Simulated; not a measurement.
The first iterations of a band of C2H8B2ClN (14 atoms, charge 0, multiplicity 1).

These are results of RKS PBE/def2-SVP, not measurements.

- movable images: 7
- climbing image: yes
- spring: 5.0 eV/Å²
- optimiser: quadratic models (default)
- start path: through a guess of the saddle point
- force threshold: 0.05 eV/Å
- iteration limit: 60
- end points: relaxed

Image 0:

```xyz
14
Properties=species:S:1:pos:R:3
C -0.330 0.105 1.771
B 0.037 -0.277 0.283
C 0.948 -1.535 0.001
B -0.633 0.602 -1.018
N -0.146 1.723 -1.703
Cl -2.229 -0.059 -1.569
H 0.300 -0.373 2.550
H -1.365 -0.294 1.910
H -0.415 1.193 1.968
H 1.985 -1.117 -0.064
H 0.771 -2.045 -0.967
H 0.973 -2.282 0.822
H -0.648 2.155 -2.482
H 0.738 2.176 -1.473
```

Image 8:

```xyz
14
Properties=species:S:1:pos:R:3
C -0.470 0.030 1.742
B 0.121 -0.228 0.301
C 0.809 -1.612 -0.024
B 0.111 1.020 -0.863
N -0.836 1.336 -1.846
Cl 1.575 2.084 -0.771
H -0.053 -0.621 2.539
H -1.550 -0.249 1.651
H -0.462 1.087 2.076
H 1.903 -1.400 0.062
H 0.670 -1.973 -1.063
H 0.590 -2.429 0.693
H -1.691 0.799 -1.986
H -0.730 2.128 -2.483
```

| iteration | highest image above the first end (eV) | largest band force component (eV/Å) |
| --- | --- | --- |
| 1 | 24.702 | 91.927 |
| 2 | 7.060 | 27.218 |
| 3 | 3.233 | 15.288 |
| 4 | 1.133 | 6.377 |
| 5 | 0.961 | 2.624 |
| 6 | 0.798 | 0.946 |
| 7 | 0.868 | 0.714 |
| 8 | 0.811 | 0.532 |
| 9 | 0.705 | 0.667 |

Task: Does the band converge within its limit, and where does its top end?

Result: It converged. It ended after 29 iterations with the highest image 0.988 eV above the first end. The profile has 2 maxima (images 3, 5) with wells between them (image 4): this band takes more than one step, which may be the mechanism or a detour left from its start path. A vibrational analysis at the climbing image gives one clearly imaginary mode, 532i cm⁻¹: a first-order saddle point.

The run took 5 min on 2 threads of Intel(R) Xeon(R) 6975P-C (Granite Rapids), on a shared host, peak memory 0.32 GiB.
